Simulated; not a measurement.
`CC([SiH3])BF` + `C[NH][ZnH]` → `C[N](C)[ZnH]` + `FBC[SiH3]` at 600 K and 1 bar (substitution at a C–C bond).

Computed with an electronic-structure code on PBE0-D4/def2-TZVP structures; ΔE is electronic, products minus reactants. CCSD(T)/CBS is the MP2 limit (def2-TZVPP, def2-QZVPP) plus CCSD(T) − MP2 in def2-TZVPP, frozen cores. Scalar relativity is left out up to krypton. One conformer a species, not always the lowest.

```json
{"species": "`CC([SiH3])BF`", "CCSD(T)/CBS energy (Eh)": "-494.64125", "H − E (kJ/mol)": "320.1", "S (J/(mol·K))": "460.4"}
{"species": "`C[NH][ZnH]`", "CCSD(T)/CBS energy (Eh)": "-1874.12279", "H − E (kJ/mol)": "200.5", "S (J/(mol·K))": "368.9"}
{"species": "`C[N](C)[ZnH]`", "CCSD(T)/CBS energy (Eh)": "-1913.37223", "H − E (kJ/mol)": "285.4", "S (J/(mol·K))": "406.3"}
{"species": "`FBC[SiH3]`", "CCSD(T)/CBS energy (Eh)": "-455.38583", "H − E (kJ/mol)": "232.5", "S (J/(mol·K))": "407.7"}
```

H − E and S are ideal-gas, rigid-rotor, harmonic terms from PBE0-D4/def2-TZVP, for one conformer and one mirror image of each species. 1 Eh = 2625.50 kJ/mol, R = 8.31446 J/(mol·K).

Question: By hand: ΔE, ΔH, ΔS and ΔG.

Answer: ΔE = (-1913.37223) + (-455.38583) − (-494.64125) − (-1874.12279) = 0.00598 Eh = 15.7 kJ/mol. Δ(H − E) = 285.4 + 232.5 − 320.1 − 200.5 = -2.7, so ΔH = 13.0 kJ/mol. ΔS = 406.3 + 407.7 − 460.4 − 368.9 = -15.3 J/(mol·K). ΔG = 13.0 − 600 × (-15.3)/1000 = 22.2 kJ/mol.

Question: By hand: the equilibrium constant, and the temperature at which ΔG would vanish if ΔH and ΔS stayed fixed.

Answer: log₁₀ K = −ΔG/(RT ln 10) = -1.9. ΔH and −TΔS have one sign here, so there is no such temperature.

TΔS isn't small against ΔH here. A doubt of 5 kJ/mol in ΔE shifts log₁₀ K by 0.4 here. Other conformers and mirror images would add mixing entropy, several J/(mol·K) or more a flexible species. These are equilibria of isolated gas molecules and say nothing of rates. Largest T1 diagnostic: 0.015 (customary marks: 0.02 for closed shells, 0.045 for open ones).

Wall-clock times of runs on species here (8 to 13 atoms): PBE0-D4/def2-TZVPP single point (4 runs), 1.6 to 3.6 s each; PBE0-D4/def2-TZVP relaxation (4 runs), 17 to 38 s each; MP2/def2-QZVPP single point (2 runs), 26 to 27 s each; CCSD(T)/def2-TZVPP single point (2 runs), 86 s to 1.9 min each; PBE0-D4/def2-TZVP vibrational analysis (4 runs), 59 s to 2.5 min each. They ran on 2 to 4 threads of various Arm Neoverse and Intel Xeon processors. The hosts were shared, and the program was a development build.
